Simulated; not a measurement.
`C=C[SiH2][GeH3]` + `N[SiH](Cl)Cl` → `C=C[SiH2]N[SiH](Cl)Cl` + GeH₄  (cleavage of the Si–Ge bond)

Program: an electronic-structure code. Geometries: PBE0-D4/def2-TZVP. ΔE: electronic, gas phase. CBS: MP2 limit from def2 TZ/QZ plus the TZ coupled-cluster correction, frozen cores. Functionals use def2-TZVPP. B3LYP here is the variant with VWN-RPA as its local correlation; programs differ in this. For Ge outer-core shells are correlated without core-valence functions, which leaves a few kJ/mol of doubt a bond. Scalar relativity is left out up to krypton. One conformer a species, not always the lowest.

| level | ΔE (eV) |
| --- | --- |
| ωB97X-V | -0.48 |
| ωB97M-V | -0.51 |
| B2PLYP | -0.44 |
| r2SCAN | -0.40 |
| PBE0 | -0.29 |
| B3LYP | -0.35 |
| MP2/def2-TZVPP | -0.54 |
| CCSD(T)/def2-TZVPP | -0.49 |

(1) What does CCSD(T)/CBS give? (Estimate.)

Largest T1 diagnostic among the species: 0.012.

Answers

(1) The calculation gave: -0.47 eV. The listed levels differ from it by -0.01, -0.04, 0.03, 0.07, 0.18, 0.12, -0.07, -0.02 eV.

The D4 term adds −0.15 eV with B3LYP and −0.09 eV with PBE0; it sums over pairs of atoms, weighted by their polarisabilities, and B3LYP, whose exchange is more repulsive, gets the larger term. From PBE to PBE0 (25 % exact exchange), in def2-TZVPP and without D4, ΔE moves by −0.06 eV.

CCSD(T)/CBS has its own doubt, a few kJ/mol and more with outer-core shells, so smaller differences from it don't rank the levels.

Wall-clock times of runs on species here (5 to 14 atoms): PBE0-D4/def2-TZVPP single point (4 runs), 0.7 to 5.5 s each on 2 to 4 threads, plus one NVIDIA H100 GPU for one of the runs; PBE0-D4/def2-TZVP vibrational analysis (2 runs), 17 to 90 s each on 2 threads. They ran on AMD EPYC 7R13 or Arm Neoverse V1 (where recorded). Some hosts and some GPUs were shared, and the program was a development build.
